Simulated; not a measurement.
Md3+, 98 electrons, occupied as [Hg] 5f14 6p4 (not the ground configuration).

Method: Dirac Kohn-Sham, PBE, spin-unpolarised, spherical densities, point nucleus; open shells fill j = l - 1/2 first; computed with a radial shooting solver on a logarithmic mesh with Libxc functionals.

Energy parts (hartree):
part                       energy
total                 -35855.1329
kinetic                46882.3634
electron-nucleus      -95262.0429
Hartree                13096.7770
exchange-correlation    -572.2305

Orbitals (lengths in bohr, moments of r in powers of bohr; r(max) is where P^2 peaks):
\begin{tabular}{lrrrr}
orbital & occ. & eigenvalue (hartree) & <1/r> & r(max) \\ \hline
1s1/2 & 2 & -5375.260 & 148.2 & 0.006739 \\
2s1/2 & 2 & -1042.021 & 38.28 & 0.04172 \\
2p1/2 & 2 & -1006.981 & 38.06 & 0.02889 \\
2p3/2 & 4 & -780.2228 & 25.41 & 0.03909 \\
3s1/2 & 2 & -271.1259 & 13.71 & 0.1186 \\
3p1/2 & 2 & -255.3479 & 13.57 & 0.1091 \\
3p3/2 & 4 & -201.8193 & 10.21 & 0.1292 \\
3d3/2 & 4 & -178.0930 & 10.11 & 0.09855 \\
3d5/2 & 6 & -167.9145 & 9.509 & 0.1037 \\
4s1/2 & 2 & -73.25507 & 5.869 & 0.2629 \\
4p1/2 & 2 & -65.98447 & 5.742 & 0.2582 \\
4p3/2 & 4 & -51.38904 & 4.593 & 0.2959 \\
4d3/2 & 4 & -40.23206 & 4.421 & 0.2824 \\
4d5/2 & 6 & -37.66258 & 4.209 & 0.2927 \\
4f5/2 & 6 & -22.95784 & 3.973 & 0.2438 \\
4f7/2 & 8 & -22.23995 & 3.893 & 0.2482 \\
5s1/2 & 2 & -17.54809 & 2.664 & 0.5338 \\
5p1/2 & 2 & -14.54636 & 2.545 & 0.5446 \\
5p3/2 & 4 & -10.74370 & 2.102 & 0.6195 \\
5d3/2 & 4 & -6.43823 & 1.880 & 0.6545 \\
5d5/2 & 6 & -5.88193 & 1.793 & 0.6779 \\
6s1/2 & 2 & -3.24746 & 1.098 & 1.122 \\
6p1/2 & 2 & -2.35897 & 0.9743 & 1.216 \\
6p3/2 & 2 & -1.77511 & 0.7895 & 1.434 \\
5f5/2 & 6 & -1.19208 & 1.263 & 0.8016 \\
5f7/2 & 8 & -1.11429 & 1.221 & 0.8195 \\
\end{tabular}

The highest occupied level is 5f7/2 at -30.321 eV. The density falls to 0.001 e/bohr^3 at r = 3.33 bohr.

The run behind this took 0.24 s of wall time on one thread (processor not recorded).
